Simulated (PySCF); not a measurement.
Isomers of C5H9FO, one conformer each. Computed, not measured: core-valence-separated Tamm–Dancoff BHandHLYP/aug-pcX-1 (pcseg-1 on H) in PySCF, non-relativistic, gas phase, PBE0-D3(BJ)/def2-SVP geometry. Absolute energies from this functional tend to lie a few eV below measured edges; no shift was applied.

P. `CC(C)(C)C(=O)F`
Q. `C=CCO[C@@H](C)F`

Main lines, eV (oscillator strength):
1. C K: 285.3 (0.089), 285.6 (0.012), 285.7 (0.021), 285.9 (0.030), 286.3 (0.029); O K: 529.4 (0.049), 536.0 (0.005); F K: 685.3 (0.014), 686.9 (0.011), 688.1 (0.026), 688.5 (0.007)
2. C K: 282.6 (0.057), 282.6 (0.066), 285.5 (0.011), 285.8 (0.009), 286.2 (0.008); O K: 533.7 (0.018), 534.5 (0.005), 534.9 (0.003), 535.0 (0.002), 535.2 (0.004); F K: 686.0 (0.025), 686.5 (0.010), 687.2 (0.007), 687.6 (0.004)
Listed: the first five lines at most of each edge with a tenth or more of its strongest line's intensity; roots within 0.03 eV on the same or equivalent atoms are summed. Only the lowest roots were sought, and the top ones are left out.

Question: Which spectrum belongs to which isomer?

Answer: 1 = P, 2 = Q.
- P: first C line listed at 285.3 eV, hole on the acyl halide carbon (1s→π*); first O line listed at 529.4 eV, hole on the carbonyl oxygen (1s→π*); first F line listed at 685.3 eV, hole on the acyl fluorine.
- Q: first C line listed at 282.6 eV, hole on the terminal =CH2 carbon (1s→π*); first O line listed at 533.7 eV, hole on the ether oxygen; first F line listed at 686.0 eV, hole on the alkyl fluorine.

Question: What are the ground-state energies of the isomers at BHandHLYP/aug-pcX-1 (pcseg-1 on H), relative to the lowest?

Answer: P 0.0, Q 134.0 kJ/mol (electronic energies on these geometries, no dispersion or zero-point terms).

Of two timed runs behind this (inputs of 16 atoms), the shorter needed 26 s of wall time and the longer 28 s, on one thread of Arm Neoverse V2 (where recorded). Some hosts were shared with other jobs, which can slow a run.
